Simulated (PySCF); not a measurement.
C4H4Cl2, SMILES Cl/C=C\C(Cl)=C.

Coordinates come from a ωB97X-D3(BJ)/def2-SVP optimisation. The structure was generated by enumeration; whether it is a known compound was not checked. One conformer was computed; it need not be the lowest.

Vertical ionisation energy (IE) and electron affinity (EA) in eV. Rows of orbital energies are one-electron estimates. Where ΔSCF, EOM or ADC give a negative EA the extra electron is unbound and the value depends on the basis.

```csv
level,IE,EA
"−ε(HOMO), −ε(LUMO), M06-2X/def2-TZVP (PySCF)",8.03,0.64
"−ε(HOMO), −ε(LUMO), PBE/def2-TZVP (PySCF)",5.87,2.34
```
